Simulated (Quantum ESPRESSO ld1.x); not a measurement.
All-electron atom: Md31+ in [Xe] 4f14 5d2. All-electron calculation, Dirac Kohn-Sham, relativistic LDA (MacDonald-Vosko exchange, VWN5 correlation), spin-unpolarised, spherical densities, point nucleus; open shells fill j = l - 1/2 first. Program: ld1.x of Quantum ESPRESSO 7.5.

X-ray form factor f0, the Fourier transform of the density (f0(0) = 70):

sin(theta)/lambda (1/angstrom)  f0 (electrons)
0.05                                    69.865
0.1                                     69.463
0.15                                    68.803
0.2                                     67.899
0.25                                    66.771
0.3                                     65.441
0.4                                     62.284
0.5                                     58.658
0.6                                     54.790
0.8                                     47.093
1                                       40.245
1.25                                    33.325
1.5                                     27.976
2                                       20.501

The calculation behind this needed 0.93 s of wall time on one thread of Intel Xeon at 2.6 GHz. The host was shared with other jobs, which can slow a run.
